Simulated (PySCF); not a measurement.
**Correlation energy of Po²⁺ (polonium, charge +2)**

[Xe] 4f14 5d10 6s1 6p3, high-spin 5S determinant (an excited configuration). Calculation: PySCF 2.14, in ANO-RCC-VTZP (8s7p5d3f2g, 93 functions); the spin-free X2C one-electron Hamiltonian (Gaussian nucleus). Frozen: [Kr] 4d10 4f14; 22 electrons correlated.

```
  level  correlation energy (mhartree)
   CCSD                        -538.25
    (T)                         -10.12
CCSD(T)                        -548.37
```

Diagnostics: T1 = 0.0038, D1 = 0.0115, largest double amplitude 0.033.

Is a single reference adequate?

Yes, within this model without spin-orbit coupling: T1 lies below 0.03 and no double amplitude reaches 0.07.

Spin-orbit coupling is strong in this species, so the high-spin LS determinant is a model state.
